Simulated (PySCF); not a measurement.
17O chemical shifts

Calculated, not measured (PySCF 2.14.0 with density-fitted response routines): GIAO PBE0/pcSseg-1 shieldings, GFN2-xTB geometry. Relativity neglected, equivalent nuclei averaged, single conformer, in vacuum.

Shieldings were converted by a linear fit to measured shifts: 17O (scatter 10.7 ppm rms, 12.2 ppm with the 3 outliers that the fit left out vs liquid water, solution or neat liquid). A few per cent of atoms miss by over 2 rms, more outside the fitted compound classes.

Give the 17O shifts of `CN(C=O)[C@@H]1C=CC[SiH2]1`, `CO[C@@H]1C[C@@H](C#N)C[SiH2]1`, `C[C@@H]1OCO[SiH2][C@@H](C)O1`, `C[SiH2]OC/C=C/CC#N`, `CC(=O)OC(C)(C)[SiH2]O`, `C=CC[C@H](C#N)CO[SiH3]`, `CO[SiH2][C@@H](C)C(F)F`, `C=C(O[SiH2]O)OC(C)C`.

Answers


```json
{"compound": "CN(C=O)[C@@H]1C=CC[SiH2]1", "environment": "amide-type carbonyl oxygen", "δ (ppm)": "336.2"}
{"compound": "CO[C@@H]1C[C@@H](C#N)C[SiH2]1", "environment": "ether oxygen", "δ (ppm)": "-20.3"}
{"compound": "[CH3:1][C@@H:2]1[O:3][CH2:4][O:5][SiH2:6][C@@H:7]([CH3:8])[O:9]1", "environment": "O3: ether oxygen", "δ (ppm)": "91.1"}
{"compound": "[CH3:1][C@@H:2]1[O:3][CH2:4][O:5][SiH2:6][C@@H:7]([CH3:8])[O:9]1", "environment": "O9: ether oxygen", "δ (ppm)": "51.6"}
{"compound": "[CH3:1][C@@H:2]1[O:3][CH2:4][O:5][SiH2:6][C@@H:7]([CH3:8])[O:9]1", "environment": "O5: oxygen bonded to C, Si, in a 7-membered ring", "δ (ppm)": "19.6"}
{"compound": "C[SiH2]OC/C=C/CC#N", "environment": "oxygen bonded to C, Si", "δ (ppm)": "-13.3"}
{"compound": "[CH3:1][C:2](=[O:3])[O:4][C:5]([CH3:6])([CH3:7])[SiH2:8][OH:9]", "environment": "O3: ester carbonyl oxygen", "δ (ppm)": "334.7"}
{"compound": "[CH3:1][C:2](=[O:3])[O:4][C:5]([CH3:6])([CH3:7])[SiH2:8][OH:9]", "environment": "O4: ester alkoxy oxygen", "δ (ppm)": "202.3"}
{"compound": "[CH3:1][C:2](=[O:3])[O:4][C:5]([CH3:6])([CH3:7])[SiH2:8][OH:9]", "environment": "O9: oxygen bonded to Si, H", "δ (ppm)": "-14.0"}
{"compound": "C=CC[C@H](C#N)CO[SiH3]", "environment": "oxygen bonded to C, Si", "δ (ppm)": "-30.0"}
{"compound": "CO[SiH2][C@@H](C)C(F)F", "environment": "oxygen bonded to C, Si", "δ (ppm)": "-46.8"}
{"compound": "[CH2:1]=[C:2]([O:3][SiH2:4][OH:5])[O:6][CH:7]([CH3:8])[CH3:9]", "environment": "O6: ether oxygen", "δ (ppm)": "111.0"}
{"compound": "[CH2:1]=[C:2]([O:3][SiH2:4][OH:5])[O:6][CH:7]([CH3:8])[CH3:9]", "environment": "O3: oxygen bonded to C, Si", "δ (ppm)": "80.1"}
{"compound": "[CH2:1]=[C:2]([O:3][SiH2:4][OH:5])[O:6][CH:7]([CH3:8])[CH3:9]", "environment": "O5: oxygen bonded to Si, H", "δ (ppm)": "-15.0"}
```

Time and hardware: 8 timed runs behind this (PBE0/pcSseg-1 NMR shielding; inputs of 18 to 21 atoms) took 23 s to 1.8 min of wall time each (median 47 s), on one thread of various AMD EPYC, Arm Neoverse and Intel Xeon processors. The hosts were shared with other jobs.
